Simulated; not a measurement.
Reactions of `ClBC1CO1`.

Isolated molecules relaxed with PBE0-D4/def2-TZVP; ΔE leaves out vibrations. CBS: MP2 limit from def2 TZ/QZ plus the TZ coupled-cluster correction, frozen cores. This one scheme is used for every species. Elements past krypton have def2 core potentials. For I outer-core shells are correlated without core-valence functions, which leaves a few kJ/mol of doubt a bond. One conformer a species, not always the lowest.

```json
{"reaction": "`ClBC1CO1` + `C=CCO[SiH3]` → `[SiH3]OBCl` + `C=CCC1CO1`", "MP2/CBS(def2) (kcal/mol)": "-48.3", "CCSD(T)/CBS(def2) (kcal/mol)": "-47.0"}
{"reaction": "`ClBC1CO1` + HI → `IC1CO1` + `BCl`", "MP2/CBS(def2) (kcal/mol)": "12.3", "CCSD(T)/CBS(def2) (kcal/mol)": "13.2"}
{"reaction": "`ClBC1CO1` + `O[SiH2][SiH3]` → `[SiH3][SiH2]OBCl` + `C1CO1`", "MP2/CBS(def2) (kcal/mol)": "-30.4", "CCSD(T)/CBS(def2) (kcal/mol)": "-30.8"}
{"reaction": "`ClBC1CO1` + `BC(C)=C=C` → `C=C=C(C)BCl` + `BC1CO1`", "MP2/CBS(def2) (kcal/mol)": "-1.8", "CCSD(T)/CBS(def2) (kcal/mol)": "-1.5"}
{"reaction": "`ClBC1CO1` + `BO` → `BOC1CO1` + `BCl`", "MP2/CBS(def2) (kcal/mol)": "19.5", "CCSD(T)/CBS(def2) (kcal/mol)": "17.7"}
{"reaction": "`ClBC1CO1` + `BC[SiH3]` → `BC([SiH3])BCl` + `C1CO1`", "MP2/CBS(def2) (kcal/mol)": "-6.6", "CCSD(T)/CBS(def2) (kcal/mol)": "-6.0"}
{"reaction": "`ClBC1CO1` + `BF` → `FBBCl` + `C1CO1`", "MP2/CBS(def2) (kcal/mol)": "11.7", "CCSD(T)/CBS(def2) (kcal/mol)": "9.8"}
{"reaction": "`ClBC1CO1` + CH₄ → `CBCl` + `C1CO1`", "MP2/CBS(def2) (kcal/mol)": "2.4", "CCSD(T)/CBS(def2) (kcal/mol)": "1.9"}
{"reaction": "`ClBC1CO1` + `OCS` → `SCOBCl` + `C1CO1`", "MP2/CBS(def2) (kcal/mol)": "-31.9", "CCSD(T)/CBS(def2) (kcal/mol)": "-32.0"}
```

Largest T1 diagnostic: 0.014, for `FBBCl`.

Wall-clock times of runs on species here (2 to 14 atoms): PBE0-D4/def2-TZVP relaxation (23 runs), 0.85 to 48 s each; PBE0-D4/def2-TZVP vibrational analysis (18 runs), 1.7 s to 4 min each. They ran on 2 to 4 threads of various AMD EPYC, Arm Neoverse and Intel Xeon processors (where recorded). Some hosts were shared, so the times are rough. The program was a development build.
